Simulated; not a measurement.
The americium ion Am2+, configuration [Rn] 5f5 6d2 (not the ground configuration).

Calculated with a radial shooting solver on a logarithmic mesh with Libxc functionals: scalar-relativistic Kohn-Sham, AM05, spin-polarised, spherical densities, finite nucleus; open shells are filled with parallel spins first (spin-orbit coupling, left out, can overturn this in heavy ions); Fermi nuclear charge, rms radius 5.9048 fm.

Energy parts (hartree):
part                       energy
total                 -30351.1274
kinetic                36129.2145
electron-nucleus      -77172.3839
Hartree                11177.6099
exchange-correlation    -485.5679

Orbitals (lengths in bohr, moments of r in powers of bohr):
orbital,occ.,eigenvalue (hartree),<r^4>,<r^2>,<r>
1s down,1,-4606.039,1.653e-07,0.0002392,0.01302
1s up,1,-4606.039,1.653e-07,0.0002392,0.01302
2s up,1,-872.7559,0.00002226,0.003557,0.05463
2s down,1,-872.7535,0.00002226,0.003557,0.05462
2p up,3,-717.6059,0.00002091,0.003233,0.05133
2p down,3,-717.6037,0.00002091,0.003233,0.05133
3s up,1,-223.2783,0.0007838,0.02279,0.1410
3s down,1,-223.2565,0.0007837,0.02279,0.1410
3p up,3,-180.5247,0.0009563,0.02473,0.1459
3p down,3,-180.5019,0.0009562,0.02472,0.1459
3d up,5,-145.0848,0.0007411,0.02064,0.1329
3d down,5,-145.0661,0.0007409,0.02064,0.1329
4s up,1,-58.54039,0.01558,0.1044,0.3043
4s down,1,-58.52390,0.01558,0.1044,0.3043
4p up,3,-44.58126,0.02196,0.1229,0.3290
4p down,3,-44.56617,0.02195,0.1229,0.3290
4d up,5,-31.12405,0.02730,0.1335,0.3407
4d down,5,-31.10731,0.02726,0.1334,0.3407
4f up,7,-17.08754,0.02979,0.1301,0.3339
4f down,7,-17.06400,0.02969,0.1299,0.3337
5s up,1,-13.84870,0.2683,0.4381,0.6262
5s down,1,-13.77534,0.2662,0.4365,0.6250
5p up,3,-9.44991,0.4447,0.5591,0.7059
5p down,3,-9.35778,0.4406,0.5564,0.7042
5d up,5,-4.97485,0.8760,0.7642,0.8207
5d down,5,-4.86464,0.8682,0.7601,0.8184
6s up,1,-2.65495,6.013,2.054,1.357
6s down,1,-2.53562,6.120,2.070,1.362
6p up,3,-1.56666,14.24,3.110,1.665
6p down,3,-1.46158,14.76,3.157,1.677
5f up,5,-0.90996,6.167,1.763,1.210
5f down,0,-0.78957,6.712,1.808,1.221
7s up,0,-0.62117,188.2,11.49,3.213
6d up,2,-0.60766,78.26,6.984,2.473
7s down,0,-0.56311,230.9,12.65,3.368
6d down,0,-0.52871,98.98,7.700,2.584
7p up,0,-0.40594,521.6,19.05,4.133

The highest occupied level is 6d up at -16.535 eV. The configuration is held as typed, so some empty levels lie below it. The spin density at the nucleus is -33.59 e/bohr^3 (1s -0.06, 2s -3.63, 3s -13.55, 4s 11.06, 5s -54.31, 6s 26.90).

Timing: the run behind this needed 0.4 s of wall time on one thread (processor not recorded).
